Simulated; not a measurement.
The gradient vanishes at this geometry of Cl2Ge2H2 (point group C1).

```xyz
6

Cl    -0.1650     1.5558    -0.8391
Ge     1.5543    -0.2801    -1.0567
Cl    -2.3006    -1.2682    -0.4257
Ge    -0.4681    -0.4255     0.3365
H      2.2474     0.3021     0.2588
H     -0.8680     0.1159     1.7260
```
Charge 0, spin multiplicity 1.

Problem. Is this stationary point a minimum or a saddle point for PBE0/def2-TZVP, restricted? Give the evidence from the Hessian.

Solution. Minimum. Modes (cm⁻¹): 84, 119, 148, 238, 325, 422, 542, 570, 619, 713, 1914, 2111. Another start of this set ends 28.49 kJ/mol lower at this level (bonds 3 Cl–Ge, 1 Ge–Ge, 2 Ge–H; C1).
